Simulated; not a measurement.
P V, 11 electrons, occupied as [Ne] 3s1. Calculated with a radial shooting solver on a logarithmic mesh with Libxc functionals: Dirac Kohn-Sham, BP86, spin-unpolarised, spherical densities, finite nucleus; Fermi nuclear charge, rms radius 3.1889 fm.

Radial electron density D(r) = 4 pi r^2 rho(r):

r (bohr),D(r) (e/bohr)
0.004743,0.5563
0.006029,0.8624
0.007604,1.305
0.009666,1.976
0.01219,2.905
0.0155,4.240
0.01954,5.957
0.02484,8.193
0.03133,10.71
0.03983,13.41
0.05063,15.73
0.06386,16.99
0.08118,16.76
0.1024,15.05
0.1301,12.57
0.1641,10.92
0.2086,11.26
0.2631,13.40
0.3345,15.56
0.4218,15.35
0.5363,12.02
0.6763,7.328
0.8597,3.385
1.084,1.536
1.378,0.9708
1.738,0.6841
2.21,0.3227
2.787,0.08737
3.543,0.01103
4.468,0.0006503

D(r) has 2 maxima, at r = 0.0697, 0.371 bohr, and minima at 0.179 bohr, inside which lie 2.20 electrons.

The calculation behind this needed 0.08 s (wall time) on one thread of Intel Xeon Platinum 8259CL. The host was shared, so the time is rough.
